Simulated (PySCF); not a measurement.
The aim was a calculation of CH₄S₂Se (SMILES CS[Se]S), singlet, at a GFN2-xTB geometry with PySCF with PBE0/6-31G.

Here is a job for PySCF.
```python
from pyscf import gto, scf, dft

mol = gto.M(
    atom='''
Se   -0.04464889    0.14987586    0.83221974
S     0.47194594    1.92955598   -0.34318222
H     1.77698177    1.95554122   -0.06651005
S     0.28219110   -1.50369446   -0.54412764
C    -1.27423722   -1.53450376   -1.49573329
H    -2.10978524   -1.72927642   -0.83106882
H    -1.16871482   -2.34052744   -2.21362901
H    -1.40118867   -0.58827839   -2.01290547
''',
    basis='6-31g',
    verbose=4,
)

mf = dft.RKS(mol)
mf.xc = '0.25*HF + 0.75*PBE + PBE'
mf.kernel()
```

What the program printed (banner, timings and long lists left out):

```
PySCF version 2.14.0

[INPUT] verbose = 4
[INPUT] num. atoms = 8
[INPUT] num. electrons = 76
[INPUT] charge = 0
[INPUT] spin (= nelec alpha-beta = 2S) = 0
[INPUT] symmetry False subgroup None
[INPUT] Mole.unit = angstrom
[INPUT] Symbol           X                Y                Z      unit          X                Y                Z       unit  Magmom
[INPUT]  1 Se    -0.044648890000   0.149875860000   0.832219740000 AA   -0.084374173866   0.283224328084   1.572667384057 Bohr   0.0
[INPUT]  2 S      0.471945940000   1.929555980000  -0.343182220000 AA    0.891848572200   3.646332344217  -0.648520406620 Bohr   0.0
[INPUT]  3 H      1.776981770000   1.955541220000  -0.066510050000 AA    3.358008873645   3.695437331098  -0.125685779031 Bohr   0.0
[INPUT]  4 S      0.282191100000  -1.503694460000  -0.544127640000 AA    0.533263893790  -2.841570704426  -1.028252216406 Bohr   0.0
[INPUT]  5 C     -1.274237220000  -1.534503760000  -1.495733290000 AA   -2.407959363527  -2.899791843515  -2.826526273495 Bohr   0.0
[INPUT]  6 H     -2.109785240000  -1.729276420000  -0.831068820000 AA   -3.986916285250  -3.267858827468  -1.570492460465 Bohr   0.0
[INPUT]  7 H     -1.168714820000  -2.340527440000  -2.213629010000 AA   -2.208550927520  -4.422955848629  -4.183152570292 Bohr   0.0
[INPUT]  8 H     -1.401188670000  -0.588278390000  -2.012905470000 AA   -2.647862835144  -1.111685042100  -3.803840052939 Bohr   0.0

nuclear repulsion = 435.613115586594
number of shells = 38
number of NR pGTOs = 220
number of NR cGTOs = 70
basis = 6-31g
ecp = {}

******** <class 'pyscf.dft.rks.RKS'> ********
method = RKS
initial guess = minao
damping factor = 0
level_shift factor = 0
DIIS = <class 'pyscf.scf.diis.CDIIS'>
diis_start_cycle = 1
diis_space = 8
diis_damp = 0
SCF conv_tol = 1e-09
SCF conv_tol_grad = None
SCF max_cycles = 50
direct_scf = True
direct_scf_tol = 1e-13
XC library pyscf.dft.libxc version 7.1.2
    S. Lehtola, C. Steigemann, M. J. T. Oliveira, and M. A. L. Marques,  SoftwareX 7, 1–5 (2018)
XC functionals = 0.25*HF + 0.75*PBE + PBE
    J. P. Perdew, K. Burke, and M. Ernzerhof,  Phys. Rev. Lett. 77, 3865 (1996)
    J. P. Perdew, K. Burke, and M. Ernzerhof,  Phys. Rev. Lett. 78, 1396 (1997)
    J. P. Perdew, K. Burke, and M. Ernzerhof,  Phys. Rev. Lett. 77, 3865 (1996)
    J. P. Perdew, K. Burke, and M. Ernzerhof,  Phys. Rev. Lett. 78, 1396 (1997)
radial grids:
    Treutler-Ahlrichs [JCP 102, 346 (1995); DOI:10.1063/1.469408] (M4) radial grids

becke partition: Becke, JCP 88, 2547 (1988); DOI:10.1063/1.454033
pruning grids: <function nwchem_prune>
grids dens level: 3
symmetrized grids: False
atomic radii adjust function: <function treutler_atomic_radii_adjust>
small_rho_cutoff = 0
Set gradient conv threshold to 3.16228e-05
Initial guess from minao.
tot grids = 111536
init E= -3380.60971645403
  HOMO = -0.789841379416672  LUMO = -0.660970581160637  gap/eV = 3.50675
cycle= 1 E= -3382.65812701714  delta_E= -2.05  |g|= 1.79  |ddm|= 5.28
  HOMO = -0.560893554659117  LUMO = -0.339545355540173  gap/eV = 6.02319
cycle= 2 E= -3382.86773342306  delta_E= -0.21  |g|= 0.856  |ddm|= 1.73
  HOMO = -0.614396707533827  LUMO = -0.394293165407835  gap/eV = 5.98932
cycle= 3 E= -3382.93463755373  delta_E= -0.0669  |g|= 0.0875  |ddm|= 0.57
  HOMO = -0.622322364679442  LUMO = -0.399749624570826  gap/eV = 6.05651
cycle= 4 E= -3382.93715261839  delta_E= -0.00252  |g|= 0.0128  |ddm|= 0.137
  HOMO = -0.622756689969417  LUMO = -0.400936271778062  gap/eV = 6.03604
cycle= 5 E= -3382.93720704639  delta_E= -5.44e-05  |g|= 0.00449  |ddm|= 0.0321
  HOMO = -0.622736363311737  LUMO = -0.400453723482774  gap/eV = 6.04862
cycle= 6 E= -3382.93721630448  delta_E= -9.26e-06  |g|= 0.00105  |ddm|= 0.0127
  HOMO = -0.622592725101841  LUMO = -0.400360580657446  gap/eV = 6.04724
cycle= 7 E= -3382.93721685107  delta_E= -5.47e-07  |g|= 0.000183  |ddm|= 0.00269
  HOMO = -0.622565895085936  LUMO = -0.4003645848469  gap/eV = 6.04641
cycle= 8 E= -3382.93721686255  delta_E= -1.15e-08  |g|= 9.21e-05  |ddm|= 0.000581
  HOMO = -0.622584850810334  LUMO = -0.400374754926508  gap/eV = 6.04664
cycle= 9 E= -3382.93721686676  delta_E= -4.21e-09  |g|= 9.78e-06  |ddm|= 0.000242
  HOMO = -0.622581151183468  LUMO = -0.400371957683419  gap/eV = 6.04662
cycle= 10 E= -3382.93721686682  delta_E= -6.23e-11  |g|= 1.31e-06  |ddm|= 3.1e-05
  HOMO = -0.622581609914958  LUMO = -0.400372408108055  gap/eV = 6.04662
Extra cycle  E= -3382.93721686682  delta_E= 7.73e-12  |g|= 5.63e-07  |ddm|= 5.94e-06
converged SCF energy = -3382.93721686682
```

**Question.** Why isn't this the intended calculation, and what should change?

**Answer.** The text has no comma between exchange and correlation. The run ends without an error, but with the wrong result: -3382.93722 Eh against -3237.35879 Eh for the correct input (-145.58 Eh). Signs: functional in use 0.25*HF + 0.75*PBE + PBE in place of pbe0. Mend: '0.25*HF + 0.75*PBE, PBE'.
```diff
 mf = dft.RKS(mol)
-mf.xc = '0.25*HF + 0.75*PBE + PBE'
+mf.xc = 'pbe0'
 mf.kernel()
```
